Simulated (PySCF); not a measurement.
A PySCF script (with the pyscf-properties extension) for the NMR shieldings of SMILES [SiH2]([SiH2][SiH2]C)Cl, CH₉ClSi₃, on a PBE0-D3(BJ)/def2-SVP geometry:

```python
import basis_set_exchange as bse
import numpy as np
from pyscf import gto, dft
from pyscf.prop import nmr

atoms = """
C    -1.761750    0.799211    0.598182
Si   -1.335921   -0.748160   -0.386400
Si    0.849590   -0.586738   -1.236298
Si    2.141158    0.349795    0.477545
Cl    1.586630   -0.644434    2.230150
H    -1.074607    0.909711    1.451128
H    -2.787837    0.736355    0.991979
H    -1.689680    1.701688   -0.027789
H    -1.404174   -1.963814    0.481535
H    -2.293694   -0.935645   -1.522376
H     1.406746   -1.927082   -1.600491
H     0.921699    0.301819   -2.441293
H     1.823881    1.797178    0.665922
H     3.616326    0.197768    0.316088
"""
names = dict.fromkeys(["C", "Si", "Cl", "H"], "pcSseg-1")
basis = {el: gto.basis.parse(bse.get_basis(n, elements=[el], fmt="nwchem")) for el, n in names.items()}
mol = gto.M(atom=atoms, basis=basis, charge=0, verbose=0)
mf = dft.RKS(mol, xc="PBE0")
mf.grids.level = 2
mf.grids.alignment = dft.numint.BLKSIZE   # the property module wants whole blocks of grid points
mf.conv_tol = 1e-9
mf.kernel()

calc = nmr.RKS(mf)   # GIAO
C = mf.mo_coeff
Co = C[:, mf.mo_occ > 0]
resp = mf.gen_response(singlet=True, hermi=2)
def vind(x):   # induced exchange potential for any number of trial vectors
    d = np.einsum("pi,xij,qj->xpq", C, 2 * x.reshape(-1, C.shape[1], Co.shape[1]), Co, optimize=True)
    return np.einsum("xpq,pi,qj->xij", resp(d - d.transpose(0, 2, 1)), C, Co, optimize=True).ravel()
mo1, _ = nmr.rhf.solve_mo1(calc, with_cphf=vind)
sigma = calc.kernel(mo1)
for i, s in enumerate(sigma):   # ppm
    w = np.linalg.eigvalsh((s + s.T) / 2)
    print("%2d %-2s iso %8.1f  s11 %8.1f  s22 %8.1f  s33 %8.1f" % (i, mol.atom_pure_symbol(i), w.mean(), *w))
```

Question: Give the expected output.

Answer: 
```
 0 C  iso    193.7  s11    186.8  s22    195.0  s33    199.1
 1 Si iso    423.2  s11    396.3  s22    402.7  s33    470.6
 2 Si iso    460.2  s11    449.4  s22    464.3  s33    466.9
 3 Si iso    366.9  s11    297.7  s22    353.9  s33    449.2
 4 Cl iso   1034.8  s11    975.3  s22   1047.3  s33   1081.9
 5 H  iso     30.7  s11     24.6  s22     30.0  s33     37.5
 6 H  iso     30.7  s11     25.7  s22     27.2  s33     39.3
 7 H  iso     31.1  s11     26.7  s22     28.5  s33     38.0
 8 H  iso     27.1  s11     24.2  s22     25.2  s33     31.8
 9 H  iso     27.2  s11     23.4  s22     25.2  s33     32.9
10 H  iso     27.7  s11     24.5  s22     25.1  s33     33.6
11 H  iso     27.9  s11     24.6  s22     25.2  s33     33.9
12 H  iso     26.0  s11     23.0  s22     24.1  s33     30.8
13 H  iso     25.8  s11     21.5  s22     24.3  s33     31.6
```

These numbers come from an equivalent density-fitted implementation of the same equations, which agrees with the script to about 0.01 ppm for H and up to a few tenths of a ppm for heavy atoms, so last digits may differ.

Question: Turn these shieldings into chemical shifts. Chemical shifts δ = σref − σ; ¹³C (184.41 ppm) and ²⁹Si (351.99 ppm) and ¹H (31.27 ppm) against TMS; ³⁵Cl (943.27 ppm) against HCl, all at this level.

Answer: Averaging equivalent atoms: C 0: -9.2; Si 3: -15.0; Si 1: -71.2; Si 2: -108.2; Cl 4: -92; H 12/13: 5.38; H 8/9: 4.14; H 10/11: 3.46; H 5/6/7: 0.43 ppm. 

Size and cost of the density-fitted run: 158 basis functions.

Cost: a run of the PBE0/pcSseg-1 NMR shielding calculation behind this (14 atoms in its input) took 17 s (wall time) on one thread of Arm Neoverse V2, with a peak memory of 0.95 GiB. The host was shared, so the time is rough.
